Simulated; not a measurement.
Reactions of `OB(Br)O[SiH3]`.

Gas-phase electronic energies from the program, PBE0-D4/def2-TZVP geometries. CCSD(T)/CBS adds triple-zeta CCSD(T) − MP2 to the extrapolated MP2 energy (def2 sets, frozen cores). This one scheme is used for every species. DFT in def2-TZVPP. B3LYP here is the variant with VWN-RPA as its local correlation; programs differ in this. For Br, Mg outer-core shells are correlated without core-valence functions, which leaves a few kJ/mol of doubt a bond. Scalar relativity is left out up to krypton. Each species was taken in one conformer, which may not be the lowest.

```
                                                                            reaction  B2PLYP (eV)  B3LYP-D4 (eV)  CCSD(T)/CBS(def2) (eV)
`OB(Br)O[SiH3]` + `[CH3][Al]([OH])[SiH3]` → `[CH3][Al]([SiH3])[O][SiH3]` + `OB(O)Br`        -0.20          -0.19                   -0.17
                       `OB(Br)O[SiH3]` + `CC[SiH2]O` → `CC[SiH2]O[SiH3]` + `OB(O)Br`        -0.16          -0.17                   -0.15
                                 `OB(Br)O[SiH3]` + `NCCO` → `OCCN[SiH3]` + `OB(O)Br`         0.47           0.47                    0.49
                  `OB(Br)O[SiH3]` + `[OH][Mg][SH]` → `[SiH3][O][Mg][SH]` + `OB(O)Br`        -0.33          -0.29                   -0.32
                                  `OB(Br)O[SiH3]` + SiH₄ → `OB([SiH3])O[SiH3]` + HBr         1.06           1.01                    1.05
           `OB(Br)O[SiH3]` + `O[SiH](O)[SiH3]` → `OB([SiH3])O[SiH3]` + `O[SiH](O)Br`        -0.20          -0.20                   -0.21
                                   `OB(Br)O[SiH3]` + `NBO` → `NBO[SiH3]` + `OB(O)Br`         0.00           0.02                    0.03
                                        `OB(Br)O[SiH3]` + NH₃ → `NB(O)O[SiH3]` + HBr        -0.16          -0.16                   -0.11
                                       `OB(Br)O[SiH3]` + BH₃ → `BB(O)Br` + `O[SiH3]`         1.41           1.41                    1.41
                                 `OB(Br)O[SiH3]` + `O=CO` → `O=CO[SiH3]` + `OB(O)Br`         0.12           0.15                    0.12
```

Largest T1 diagnostic: 0.016, for `O=CO`.

Wall times of runs on species here (2 to 15 atoms): PBE0-D4/def2-TZVPP single point (24 runs), 0.45 to 7.5 s each on 2 to 4 threads, plus one NVIDIA H100 GPU for one of the runs; PBE0-D4/def2-TZVP vibrational analysis (22 runs), 3.5 s to 4.9 min each on 2 to 4 threads, plus one NVIDIA H100 GPU for 2 of the runs. They ran on various AMD EPYC, Arm Neoverse and Intel Xeon processors (where recorded). Some hosts and some GPUs were shared with other jobs. The program was a development build.
